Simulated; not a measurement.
Polarisabilities and homonuclear dispersion coefficients (atomic units). Method: scalar-relativistic Kohn-Sham, exchange-only LDA, spin-polarised, spherical densities, finite nucleus; open shells are filled with parallel spins first (spin-orbit coupling, left out, can overturn this in heavy ions); Fermi nuclear charge, rms radius of each element as measured or else 0.836 A^(1/3) + 0.57 fm; computed with a radial shooting solver on a logarithmic mesh with Libxc functionals. Response by self-consistent Sternheimer equations with the Hartree and adiabatic exchange-only LDA kernel, the relativistic mass of each level held fixed and spin-orbit coupling left out. For heavy and open-shell atoms this level of theory can miss by tens of per cent. "Uncoupled" leaves out the induced potential. Quadrupole and octupole values are given only where no p, d or f shell is open.

| species | configuration | alpha1 (bohr^3) | alpha1, uncoupled | C6 | recommended alpha1 |
|---|---|---|---|---|---|
| Bk2+ | [Rn] 5f9 | 12.95 | 34.17 | 89.73 | - |
| Pt | [Xe] 4f14 5d9 6s1 | 41.26 | 78.94 | 402.8 | 48 +/- 4 |
| Os | [Xe] 4f14 5d6 6s2 | 58.12 | 118.7 | 656.3 | 57 +/- 3 |
| Nd+ | [Xe] 4f4 6s1 | 91.36 | 200.8 | 847.0 | - |

Recommended values: Schwerdtfeger and Nagle, table of static dipole polarisabilities (2023 update), measured or computed.

Run times: 4 timed runs behind this needed 1.5 to 4.9 s of wall time each, on one thread (processor not recorded).
